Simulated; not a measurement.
CH4AlFN2, SMILES `N=C[NH][AlH][F]`. The species carries charge 0 and has multiplicity 1.

Z-matrix (Å, degrees):
```
C
N 1 1.388
N 1 1.264 2 128.7
H 1 1.094 2 113.6 3 180.0
Al 2 1.786 1 130.2 3 -0.1
H 2 1.011 1 112.0 3 180.0
H 3 1.021 1 112.5 2 -0.0
F 5 1.646 2 117.8 1 0.0
H 5 1.566 2 120.7 1 -179.9
```

Q: List the harmonic frequencies (cm⁻¹, unscaled) at PBE0-D4/def2-TZVP. (Estimate.)

A: The calculation gave: 109, 121, 176, 269, 481, 583, 603, 646, 714, 865, 873, 1090, 1119, 1221, 1401, 1432, 1737, 2004, 3096, 3472, 3588.

Q: Is this a minimum?

A: Yes, all 21 modes are real.

Q: Give the ideal-gas thermochemistry at 298.15 K and 1 bar (rigid rotor, harmonic oscillator; point group Cs, symmetry number 1).

A: Zero-point energy 153.1 kJ/mol; H(298) − E = 172.2 kJ/mol; entropy 330.5 J/(mol·K), of which translation 165.0, rotation 110.6, vibration 55.0; G(298) − E = 73.6 kJ/mol.

Q: And at 400, 500, 600, 800 and 1000 K?

A: 
```json
{"T (K)": "400", "H − E (kJ/mol)": "182.8", "S (J/mol/K)": "360.9", "G − E (kJ/mol)": "38.4"}
{"T (K)": "500", "H − E (kJ/mol)": "194.7", "S (J/mol/K)": "387.6", "G − E (kJ/mol)": "0.9"}
{"T (K)": "600", "H − E (kJ/mol)": "208.0", "S (J/mol/K)": "411.7", "G − E (kJ/mol)": "-39.0"}
{"T (K)": "800", "H − E (kJ/mol)": "237.3", "S (J/mol/K)": "453.7", "G − E (kJ/mol)": "-125.7"}
{"T (K)": "1000", "H − E (kJ/mol)": "269.4", "S (J/mol/K)": "489.5", "G − E (kJ/mol)": "-220.1"}
```

Q: Rotational constants (cm⁻¹)?

A: 0.2442, 0.09452, 0.06814.

Wall-clock times of runs on this molecule (9 atoms): PBE0-D4/def2-TZVP relaxation, 29 s; PBE0-D4/def2-TZVP vibrational analysis, 2.3 min. They ran on 2 threads of AMD EPYC 7B13. The hosts were shared with other jobs. The program was a development build.
